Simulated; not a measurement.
Computed with an electronic-structure code on PBE0-D4/def2-TZVP structures; ΔE is electronic, products minus reactants. CCSD(T)/CBS is the MP2 limit (def2-TZVPP, def2-QZVPP) plus CCSD(T) − MP2 in def2-TZVPP, frozen cores. This one scheme is used for every species. Functionals use def2-TZVPP. One conformer a species, not always the lowest.

`CC(F)C(F)(F)CF` + H–F → `FCC(F)(F)F` + `CCF`  (substitution at a C–C bond)

```csv
level,ΔE (eV)
r2SCAN-D4,0.07
CCSD/CBS(def2),0.22
```

(1) What does CCSD(T)/CBS give? (Best estimate.)

Largest T1 diagnostic among the species: 0.011.

Results:

(1) The program gave: +0.25 eV. The listed levels differ from it by -0.18, -0.03 eV.

At CCSD(T), def2-SVP lies −0.18 eV from the extrapolated value and def2-TZVPP −0.06 eV. In def2-TZVPP, CCSD(T) changes the Hartree–Fock value by +0.32 eV (the triples alone add +0.03 eV) and MP2 changes it by +0.38 eV. The D4 term adds +0.12 eV with B3LYP and +0.07 eV with PBE0; it sums over pairs of atoms, weighted by their polarisabilities, and B3LYP, whose exchange is more repulsive, gets the larger term.

B3LYP here is the variant with VWN-RPA as its local correlation; programs differ in this.

CCSD(T)/CBS has its own doubt, a few kJ/mol and more with outer-core shells, so smaller differences from it don't rank the levels.

Wall times of runs on species here (2 to 8 atoms): CCSD(T)/def2-QZVPP single point, 0.75 s on 2 threads; PBE0-D4/def2-TZVP vibrational analysis (3 runs), 1.2 to 81 s each on 2 to 4 threads. The processor wasn't recorded. The program was a development build.
